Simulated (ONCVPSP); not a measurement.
Building the ONCV potential for chromium (PBEsol, scalar-relativistic).

Input for ONCVPSP 4.0.1:

```
# ATOM AND REFERENCE CONFIGURATION
# atsym  z   nc   nv     iexc    psfile
  Cr 24.00    5    2  -116133      upf
#
#   n    l    f
    1    0    2.00
    2    0    2.00
    2    1    6.00
    3    0    2.00
    3    1    6.00
    3    2    5.00
    4    0    0.50
#
# PSEUDOPOTENTIAL AND OPTIMIZATION
# lmax
    3
#
#   l,   rc,      ep,       ncon, nbas, qcut
    0    2.05    0.00    4    7    4.00
    1    1.80    0.17    4    7    4.70
    2    1.20    0.00    4    8   10.40
    3    1.75    0.23    4    8    7.40
#
# LOCAL POTENTIAL
# lloc, lpopt,  rc(5),   dvloc0
    4    4    0.80    0.00
#
# VANDERBILT-KLEINMAN-BYLANDER PROJECTORs
# l, nproj, debl
    0    2    2.30
    1    3    2.70
    2    1    3.10
    3    2    3.00
#
# MODEL CORE CHARGE
# icmod, fcfact, rcfact
    0    0.00    0.00
#
# LOG DERIVATIVE ANALYSIS
# epsh1, epsh2, depsh
   -2.00    5.00    0.02
#
# OUTPUT GRID
# rlmax, drl
    6.00    0.01
#
# TEST CONFIGURATIONS
# ncnf
    4
# nvcnf
#   n    l    f
    2
    3    2    5.00
    4    0    1.00
#
    2
    3    2    5.00
    4    0    0.00
#
    2
    3    2    4.00
    4    0    0.00
#
    3
    3    2    5.00
    4    0    0.00
    4    1    1.00
#
```

Command:

```bash
oncvpsp.x < Cr.dat > Cr.out
```

Resulting log (shortened: citation, most of the input echo, consistency checks and plot data are left out):

```
ONCVPSP  (Optimized Norm-Conservinng Vanderbilt PSeudopotential)
scalar-relativistic version 4.0.1

#   n    l    f        energy (Ha)
    1    0    2.00    -2.1599961E+02
    2    0    2.00    -2.4604099E+01
    2    1    6.00    -2.0707231E+01
    3    0    2.00    -2.8316705E+00
    3    1    6.00    -1.7875180E+00
    3    2    5.00    -2.2839497E-01
    4    0    0.50    -2.5163577E-01

Reference configufation results
  iterations    29
  all-electron total energy (Ha)   -1.04935342D+03

Begin loop to  construct optimized pseudo wave functions
and semi-local pseudopoentials for all angular momenta

   Wellstate for l =  0  n =  6
     eigenvalue =   2.0484
     asymptotic potential =   2.5484
     half-point radius =  4.1371

Calculating optimized projector #   1

 for l=   0

    Fraction of norm inside rc  0.148685
    Optimizing pswf for qcut=   4.00 a_B^-1,  ecut=   8.01 Ha

optimize: ERROR ps0norm > uunorm, code will stop
```

The run stopped because the continuity conditions at rc already need more norm inside rc than the all-electron wave has, so norm conservation cannot be met.

The run took about 0.24 s on one core of a shared server CPU.
